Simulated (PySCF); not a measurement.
Method: B3LYP-D3(BJ)/def2-TZVP // BP86-D3(BJ)/def2-SVP in PySCF. Gas-phase values, no solvent. One relaxed conformer stands for a flexible species; it need not be the lowest. B3LYP has the VWN-RPA correlation part, as in Gaussian. 

Reference species: [Ti(OCH3)4] (neutral, multiplicity 1).

The mean distance from the central atom to its bonded neighbours comes out as 1.803 Å and the charge on the central atom (Mulliken) is 1.56 e.

Changed species: [Hf(OCH3)4] (M = Hf; the reference has M = Ti).

Give the shifts of the mean distance from the central atom to its bonded neighbours and charge on the central atom (Mulliken).

the mean distance from the central atom to its bonded neighbours rises by 0.144 Å, to 1.947 Å; the charge on the central atom (Mulliken) falls by 0.07 e, to 1.49 e.
